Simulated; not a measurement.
An input meant for [Re(1,7-C2B9H11)(CO)3]- (C₅H₁₁B₉O₃Re⁻) (charge -1, singlet).

```yaml
crystal:
  periodic: [true, true, true]
  atoms:
    - {symbol: B, position_ang: [0.019820, 0.007510, 2.443290]}
    - {symbol: B, position_ang: [-0.914482, -1.189930, 1.509213]}
    - {symbol: B, position_ang: [0.857394, -1.248859, 1.495234]}
    - {symbol: B, position_ang: [0.062354, 1.516692, 1.485801]}
    - {symbol: B, position_ang: [-0.048633, -1.463871, -0.023024]}
    - {symbol: B, position_ang: [1.459016, 0.421358, 1.485688]}
    - {symbol: B, position_ang: [-0.858605, 1.248597, -0.027849]}
    - {symbol: B, position_ang: [0.938643, 1.188476, -0.042471]}
    - {symbol: B, position_ang: [-1.403851, 0.516607, 1.508889]}
    - {symbol: C, position_ang: [1.334753, -0.485862, 0.049086]}
    - {symbol: C, position_ang: [-1.363107, -0.395960, 0.070634]}
    - {symbol: C, position_ang: [1.343388, 0.754549, -2.982253]}
    - {symbol: C, position_ang: [-1.343423, 0.834092, -2.961802]}
    - {symbol: C, position_ang: [-0.070729, -1.570135, -2.952041]}
    - {symbol: O, position_ang: [2.215555, 1.219591, -3.617173]}
    - {symbol: O, position_ang: [-2.196229, 1.350201, -3.583590]}
    - {symbol: O, position_ang: [-0.105054, -2.573395, -3.560741]}
    - {symbol: Re, position_ang: [-0.014571, 0.018009, -1.847469]}
    - {symbol: H, position_ang: [2.298721, -0.854249, -0.327064]}
    - {symbol: H, position_ang: [-2.355198, -0.699829, -0.289672]}
    - {symbol: H, position_ang: [0.029068, -0.008995, 3.656815]}
    - {symbol: H, position_ang: [-1.625353, -2.057720, 1.966422]}
    - {symbol: H, position_ang: [1.516333, -2.162104, 1.941522]}
    - {symbol: H, position_ang: [0.102987, 2.608174, 2.015149]}
    - {symbol: H, position_ang: [-0.089562, -2.592822, -0.454602]}
    - {symbol: H, position_ang: [2.556731, 0.669025, 1.936403]}
    - {symbol: H, position_ang: [-1.612717, 2.113304, -0.422118]}
    - {symbol: H, position_ang: [1.742129, 2.001331, -0.449306]}
    - {symbol: H, position_ang: [-2.475371, 0.836224, 1.977038]}
basis:
  gaussian: {orbitals: def2-mTZVP, fitting: {mean_field: def2-universal-jkfit}}
total_charge: -1
hamiltonian: {xc: {name: SVWN5}}
scf: {omitted_lower_state_checks: [starts]}
```

```sh
$ dft run in.yaml --threads 2 --pin off --events-out ev --progress --plain --max-ram 22528MiB --backend cuda --devices 0, --max-vram 18GiB
```

It prints (some lines left out):

```
Error: YAML parse error: error: line 2 column 3: crystal: missing field `lattice` (a structure is typed as `lattice` and `atoms`, a molecule's as `atoms` in Å alone, or read from a run's directory, `checkpoint`)
 --> <input>:2:3
1 | crystal:
2 |   periodic: [true, true, true]
3 |   atoms:
4 |     - {symbol: B, position_ang: [0.019820, 0.007510, 2.443290]}
```

Problem. What is wrong with this run?

Solution. The species is marked periodic without a cell. The input was rejected before any iteration.

Run time: the run behind this (29 atoms in its input) lasted 0.06 s of wall time on one NVIDIA H100 GPU, with 2 threads of AMD EPYC 7R13. The host and GPU were shared with other jobs. The program was a development build.
